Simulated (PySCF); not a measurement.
Stepwise substitution at one centre (B CH3-SiH3). Gas-phase values, no solvent. Strings in code marks are SMILES.

Computed with TPSSh-D3(BJ)/def2-TZVP // PBE0-D3(BJ)/def2-TZVP run with PySCF. Delta-SCF ions had no search for a lower state. Excitations are Tamm–Dancoff values on a coarser integration grid. The basis has no diffuse functions, so Rydberg states are missing or too high.

| species | S1 excitation (TDA) (eV) | T1 excitation (TDA) (eV) | vertical ionisation energy (Delta-SCF) (eV) | S1 oscillator strength |
|---|---|---|---|---|
| 0 of 3 CH3 replaced by SiH3 (`CB(C)C`) | 6.48 | 5.89 | 10.43 | 0.000 |
| 1 of 3 CH3 replaced by SiH3 (`CB(C)[SiH3]`) | 4.76 | 3.82 | 9.47 | 0.008 |
| 2 of 3 CH3 replaced by SiH3 (`[SiH3]B(C)[SiH3]`) | 3.65 | 2.82 | 9.16 | 0.000 |
| 3 of 3 CH3 replaced by SiH3 (`[SiH3]B([SiH3])[SiH3]`) | 3.33 | 2.54 | 9.58 | 0.000 |
